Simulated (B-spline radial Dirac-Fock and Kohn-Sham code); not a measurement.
**Binding energies of Bk³⁹⁺**

System: Bk³⁹⁺, 1s2 2s2 2p6 3s2 3p6 3d10 4s2 4p6 4d10 4f12; nuclear rms radius 5.8153 fm (A = 247).

Model: multi-electron Dirac-Fock with separately optimised hole states, Breit and Lamb-shift corrections added in first order. Program: a radial atomic solver. Correlation and solid-state effects are left out. Energies are counted from the vacuum level.

All terms are in eV, carry their sign (relaxation lowers the binding energy) and add up to the binding energy; ⟨r⟩ is the mean radius of the orbital in the initial state.

```
  subshell  −ε (Koopmans)  relaxation    Breit      QED  binding energy  ⟨r⟩ (bohr)
    K (1s)       133978.4      -87.96  -577.54  -310.03        133002.9       0.013
   L1 (2s)        26867.8      -45.05   -74.32   -53.26         26695.2       0.052
L2 (2p1/2)        25983.9      -51.06  -122.91    -5.70         25804.2       0.042
L3 (2p3/2)        20977.5      -44.11   -63.00    -7.37         20863.0       0.053
   M1 (3s)         7992.3      -19.10   -15.73   -12.63          7944.8       0.135
M2 (3p1/2)         7590.5      -20.66   -25.99    -1.80          7542.1       0.127
M3 (3p3/2)         6403.5      -17.26   -12.73    -2.10          6371.4       0.146
M4 (3d3/2)         5782.0      -20.67   -11.68     0.74          5750.4       0.126
M5 (3d5/2)         5549.9      -19.55    -7.98     0.18          5522.5       0.131
   N1 (4s)         3080.0       -4.05    -4.41    -3.60          3067.9       0.289
N2 (4p1/2)         2894.4       -4.27    -7.07    -0.49          2882.6       0.286
N3 (4p3/2)         2558.7       -3.16    -3.27    -0.59               ?       0.319
N4 (4d3/2)         2265.6       -3.54    -2.74     0.18          2259.5       0.311
N5 (4d5/2)         2203.1       -3.19    -1.77     0.03          2198.2       0.321
 N6,7 (4f)         1818.1       -3.92    -0.61     0.14          1813.7       0.303
```

Q: Which binding energy belongs in the row of N3 (4p3/2)?

A: 2551.7 eV, the sum of the terms in that row (to rounding).

For the deepest level, K (1s), the Breit terms make up -0.434 % of the binding energy, QED -0.233 % and orbital relaxation -0.066 %.

Spin-orbit splittings: 2p 4941.2 eV, 3p 1170.6 eV, 3d 227.8 eV, 4p 330.9 eV, 4d 61.33 eV.

Going to the tabulated ground configuration of the next ion removes an electron from N6,7 (4f), computed at 1813.7 eV. NIST lists 1720 ± 90 eV as the ionisation energy of this species (theoretical), -93.70 eV from the computed value. Where a p, d or f shell is open in either ion the computed value averages over both j values and all terms, while the table refers to the lowest levels; that difference holds spin-orbit splitting (largest in heavy or highly charged ions), term energies where several electrons share open shells, and correlation, and it can reach 10 % or more.
